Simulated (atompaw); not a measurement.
## Pseudopotential generation for Cu (Z = 29): PAW (atompaw), PBE, scalar-relativistic.

* Element: Cu
* Generator: atompaw 4.2.0.5
* Type: PAW
* Functional: PBE
* Relativity: scalar-relativistic
* Frozen core: [Ne] 3s2
* Valence charge: 17
* Reference configuration: 3p6 3d10 4s1 4p0
* Partial waves: 4s (bound): rc 2.15 bohr; 4s channel at 0.3 Ry: rc 2.15 bohr; 3p (bound): rc 0.90 bohr; 4p (bound, empty): rc 1.55 bohr; 3d (bound): rc 1.35 bohr; 3d channel at 0.05 Ry: rc 1.35 bohr
* Local potential: bessel scheme, radius 1.45 bohr
* Core correction: smooth core density matched at 1.95 bohr
* Augmentation charge: sinc compensation charge, radius 1.85 bohr; PAW radius 2.15 bohr; waves and projectors: custom rrkj gramschmidtortho

All-electron outer shells of the reference configuration (PBE, scalar-relativistic, ld1.x):

| shell | level (eV) | outermost node (bohr) | outermost maximum (bohr) |
| --- | --- | --- | --- |
| 2p | -916.98 | – | 0.16 |
| 3s | -114.70 | 0.29 | 0.61 |
| 3p | -72.14 | 0.26 | 0.62 |
| 3d | -5.04 | – | 0.60 |
| 4s | -4.61 | 0.89 | 2.27 |
| 4p | -0.70 | 0.97 | 3.65 |

Problem. Does this generation succeed?

Solution. No. atompaw 4.2.0.5 stopped with "atompaw: The overlap operator has at least one negative eigenvalue!": the overlap operator built from these waves and projectors is not positive definite.

Timing: the atompaw run behind this lasted 4.3 s of wall time on one thread (processor not recorded).
